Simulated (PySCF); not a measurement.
Telling isomers of C$_{4}$H$_{7}$F$_{3}$Si$_{2}$ apart by NMR

[PySCF 2.14: shieldings: GIAO PBE0/pcSseg-1; geometry: GFN2-xTB; one averaged value for each set of equivalent atoms; gas phase; non-relativistic Hamiltonian; one conformer]

Shifts are taken against calculated references (same method and geometry level): $^{1}$H, $^{13}$C vs TMS. Splittings of carbon signals by F and P are missing where no couplings were computed. Where no couplings were computed, multiplicities follow the n + 1 count of equivalent neighbours, and m marks all less simple cases (inequivalent or close neighbours, rings, F or P nearby). Shifts are as computed. Against solution values, carbons near 30 ppm lie about +3 ppm off and those near 130 ppm about +5 ppm. Of 1313 compounds with measured shifts, 239 miss one by over three times the rms of a fit or turn the order of signals round; such compounds aren't used in these exercises.

(1) Tabulate the signals of `C=C1[SiH2]C[Si@H]1C(F)(F)F`, `CC1=C(F)[SiH2][Si@@H]1C(F)F` and their relative energies.

(2) What is the quickest way to tell C=C1[SiH2]C[Si@H]1C(F)(F)F from CC1=C(F)[SiH2][Si@@H]1C(F)F?

Answers

(1) 
```json
{"SMILES": "C=C1[SiH2]C[Si@H]1C(F)(F)F", "carbon types": "2×C 2×CH2", "δC": "159.5, 159.1, 140.0, -6.7", "δH": "6.98 (m, 1H), 6.84 (m, 1H), 5.27 (m, 1H), 5.07 (m, 1H), 5.03 (m, 1H), 0.78 (m, 1H), 0.69 (m, 1H)", "E rel. (kcal/mol)": "0.0"}
{"SMILES": "CC1=C(F)[SiH2][Si@@H]1C(F)F", "carbon types": "2×C 1×CH 1×CH3", "δC": "182.0, 150.6, 127.0, 15.6", "δH": "6.61 (m, 1H), 4.99 (m, 1H), 4.81 (m, 1H), 4.74 (m, 1H), 2.11 (s, 3H)", "E rel. (kcal/mol)": "15.9"}
```

Energies are electronic energies at PBE0/pcSseg-1 on these geometries, without zero-point or thermal terms, each for the one conformer computed, which needn't be the lowest.

(2) Both give the same number of carbon signals, but DEPT or the intensities differ. The first has a terminal =CH2 carbon at 159.5 ppm, the second an sp3 CH bonded to 2 F and Si at 127.0 ppm. Their most deshielded carbons lie at 159.5 and 182.0 ppm.

Timing: of two timed runs behind this (PBE0/pcSseg-1 NMR shielding; inputs of 16 atoms), the shorter needed 45 s of wall time and the longer 2.1 min, on one thread of Arm Neoverse V2 or Intel Xeon at 2.5 GHz. The hosts were shared with other jobs, which can slow a run.
